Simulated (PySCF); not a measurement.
# C₆ coefficients of unlike pairs at PBE

Calculated with PySCF 2.14 from the dipole response of each species, C₆(A,B) = (3/π) ∫ α_A(iu) α_B(iu) du, in atomic units, from isotropic polarisabilities. For ions this is the dispersion term alone; charge-induced terms of lower order in 1/R come first.

```csv
species,configuration,basis,relativity,α (bohr³),C₆ (like pair)
At³⁺,[Xe] 4f14 5d10 6s2 6p2 (3P),aug-cc-pwCVTZ-PP with ECP60MDF (8s7p6d4f1g),core potential,11.25,77.94
I³⁺,[Kr] 4d10 5s2 5p2 (3P),aug-cc-pwCVTZ-DK3 (10s9p7d4f1g),spin-free X2C,10.06,57.35
Ga²⁺,[Ar] 3d10 4s1 (2S),aug-cc-pVQZ-PP with ECP10MDF (7s6p5d3f2g),core potential,9.360,27.29
P,[Ne] 3s2 3p3 (4S),"aug-cc-pV(Q+d)Z with one added diffuse shell each of s, p, d, f, g type (8s7p6d4f3g)",none,27.75,206.6
```

Q: Estimate C₆ for P with I³⁺.

A: The integral gives 101.8. The combination rule 2 C_A C_B / (C_A α_B/α_A + C_B α_A/α_B) gives 101.7 and the geometric mean 108.8.

No spin-orbit coupling is included, so At³⁺, close to jj coupling, stand for model states.

The other pairs:

| pair | C₆ |
| --- | --- |
| I³⁺, At³⁺ | 66.78 |
| Ga²⁺, I³⁺ | 38.39 |
| P, Ga²⁺ | 74.47 |
| P, At³⁺ | 116.7 |
| Ga²⁺, At³⁺ | 44.28 |
